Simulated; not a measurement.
Reactions of C$_{2}$H$_{7}$AlO, SMILES `C[CH2][AlH][OH]`.

Gas-phase electronic energies from the program, PBE0-D4/def2-TZVP geometries. CCSD(T)/CBS adds triple-zeta CCSD(T) − MP2 to the extrapolated MP2 energy (def2 sets, frozen cores). This one scheme is used for every species. Functionals use def2-TZVPP. Elements past krypton have def2 core potentials. For Sn outer-core shells are correlated without core-valence functions, which leaves a few kJ/mol of doubt a bond. One conformer a species, not always the lowest.

```
                                                                            reaction  PBE-D4 (kcal/mol)  CCSD/CBS(def2) (kcal/mol)  B2PLYP (kcal/mol)
                 `C[CH2][AlH][OH]` + `[AlH2][SiH3]` → `C[CH2][AlH][AlH][SiH3]` + H₂O               27.4                       32.1               34.5
                                  `C[CH2][AlH][OH]` + `OCF` → `CCOCF` + `[OH][AlH2]`               13.8                       13.3               12.6
`C[CH2][AlH][OH]` + `C[Si](F)([SiH3])S` → `C[CH2][Al]([OH])[SH]` + `C[SiH](F)[SiH3]`              -10.2                      -12.1              -12.0
                          `C[CH2][AlH][OH]` + `C#CBCO` → `C#[C][AlH][CH2]C` + `OBCO`               -1.5                       -3.0               -2.4
                                   `C[CH2][AlH][OH]` + H₂S → `[OH][AlH][CH2]S` + CH₄               -3.2                       -2.3               -2.8
                       `C[CH2][AlH][OH]` + `CS[SiH3]` → `C[CH2][AlH2]` + `OCS[SiH3]`               51.5                       55.9               55.7
 `C[CH2][AlH][OH]` + `C[O][Al]([Cl])[O]C` → `C[CH2][Al]([OH])[Cl]` + `C[O][AlH][O]C`               -4.3                       -3.3               -3.8
      `C[CH2][AlH][OH]` + `OC([SiH3])O[SiH3]` → `C[CH2][AlH][SiH3]` + `OC(O)O[SiH3]`               27.7                       32.3               33.0
                           `C[CH2][AlH][OH]` + `CCOBS` → `C[CH2][AlH][SH]` + `CCOBO`              -10.5                      -10.6               -9.9
              `C[CH2][AlH][OH]` + `[OH][Sn][Cl]` → `C[O][Sn][Cl]` + `[CH3][AlH][OH]`                5.1                        6.3                4.9
```

Give the CCSD(T)/CBS values in the same order. (Best estimate.)

Computed: 31.5, 13.5, -11.7, -2.9, -2.6, 55.6, -3.4, 32.3, -10.4, 6.2 kcal/mol.

Largest T1 diagnostic: 0.017, for `C[O][Sn][Cl]`.

Wall-clock times of runs on species here (3 to 15 atoms): PBE-D4/def2-TZVPP single point (31 runs), 0.2 to 7 s each on 2 to 4 threads, plus one NVIDIA H100 GPU for 2 of the runs; PBE0-D4/def2-TZVPP single point (31 runs), 0.2 to 8.5 s each on 2 to 4 threads, plus one NVIDIA H100 GPU for 2 of the runs; CCSD(T)/def2-TZVPP single point (31 runs), 0.3 s to 5.6 min each on 2 to 4 threads, plus one NVIDIA H100 GPU for 2 of the runs; PBE0-D4/def2-TZVP vibrational analysis (22 runs), 0.8 s to 6.4 min each on 2 to 4 threads, plus one NVIDIA H100 GPU for one of the runs. They ran on various AMD EPYC, Arm Neoverse and Intel Xeon processors (where recorded). Some hosts and some GPUs were shared, and the program was a development build.
